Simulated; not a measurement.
Values are calculated unless marked as measured or tabulated.
Fl I, 114 electrons, occupied as [Rn] 5f14 6d10 7s2 7p2 (a chosen configuration; the ground configuration is not known). Level of theory: Dirac Kohn-Sham, exchange-only LDA, spin-unpolarised, spherical densities, finite nucleus; open shells are shared between the two j in proportion to 2j + 1; Fermi nuclear charge, rms radius 6.1 fm (a radial shooting solver on a logarithmic mesh with Libxc functionals).

Radial electron density D(r) = 4 pi r^2 rho(r):

r (bohr),D(r) (e/bohr)
0.0008483,71.07
0.001004,83.53
0.001187,97.39
0.001393,111.8
0.001648,127.9
0.001934,143.8
0.002288,160.6
0.002706,176.7
0.003176,190.4
0.003757,202.1
0.004409,209.5
0.005215,212.5
0.006169,210.3
0.007239,203.7
0.008564,193.7
0.01005,183.7
0.01189,176.3
0.01406,175.8
0.0165,183.6
0.01952,199.2
0.02291,216.6
0.0271,229.7
0.03206,230.4
0.03762,218.6
0.0445,201.3
0.05222,193.0
0.06178,202.5
0.07308,224.3
0.08576,236.9
0.1014,223.8
0.12,190.6
0.1408,167.6
0.1666,171.2
0.1955,185.2
0.2313,176.8
0.2736,136.8
0.321,96.41
0.3798,78.17
0.4457,78.64
0.5272,76.28
0.6236,62.81
0.7318,46.70
0.8657,33.61
1.016,25.39
1.202,19.08
1.422,13.87
1.668,9.731
1.973,6.288
2.316,3.882
2.74,2.193
3.241,1.192
3.803,0.6676
4.499,0.3718
5.279,0.2122
6.245,0.1105
7.387,0.05078
8.669,0.02065
10.26,0.006544
12.03,0.001748
14.24,0.0003328

D(r) has 5 maxima, at r = 0.00530, 0.0298, 0.0864, 0.205, 0.471 bohr, and minima at 0.0131, 0.0522, 0.149, 0.402 bohr, inside which lie 2.29, 10.47, 30.23, 63.74 electrons.

Cost: the calculation behind this took 0.19 s on one thread (processor not recorded).
